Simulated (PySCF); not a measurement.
Bonds: Ag1-N2, Ag1-Si13, N2-C3, N2-C7, C3-C4, C4-C5, C5-C6, C6-C7. C3 carries H8; C4 carries H9; C5 carries H10; C6 carries H11; C7 carries H12; Si13 carries H14, H15, H16.

PySCF calculation with shieldings: GIAO B3LYP/pcSseg-1 (def2-TZVP on Ag) and geometry: PBE0-D3(BJ)/def2-SVP; one computed conformer, no solvent model, fast rotation and ring inversion assumed for equivalent nuclei, scalar relativity only through the core potential.

Shifts are taken against calculated references (same method and geometry level): ¹³C, ¹H, ²⁹Si against TMS; ¹⁵N vs NH3.

```csv
atoms,nucleus,count,δ (ppm)
C4/C6,¹³C,2,?
C5,¹³C,1,?
H8/H12,¹H,2,8.55
N2,¹⁵N,1,313.2
C3/C7,¹³C,2,157.0
Si13,²⁹Si,1,-127.3
H10,¹H,1,?
H9/H11,¹H,2,7.42
H14/H15/H16,¹H,3,3.00
```

**Question.** Complete the table.

**Answer.** 
- C5: 145.3 ppm, carbon bonded to 2 C, H
- C4/C6: 131.2 ppm, carbon bonded to 2 C, H
- H10: 7.85 ppm, hydrogen on a carbon bonded to 2 C

Ag is described by an effective core potential, so it has no shielding of its own here; spin–orbit effects on the atoms bonded to it, which can be large, are absent, and the values of these neighbours are rough. Shifts are as computed, not scaled to solution data. Of 1309 compounds with measured shifts, 239 miss one by over three times the rms of a fit or turn the order of signals round; such compounds aren't used in these exercises. Experimental scales use liquid or dissolved standards, which lie at an offset from isolated NH3 (liquid NH3: subtract about 20 ppm). Unscaled 15N shifts of sp2 nitrogen come out 20 to 40 ppm too high even then.

The B3LYP/pcSseg-1 Ag:def2-TZVP NMR shielding run behind this (16 atoms in its input) needed 37 s of wall time on one thread of Arm Neoverse V1, with a peak memory of 1.1 GiB. The host was shared with other jobs.
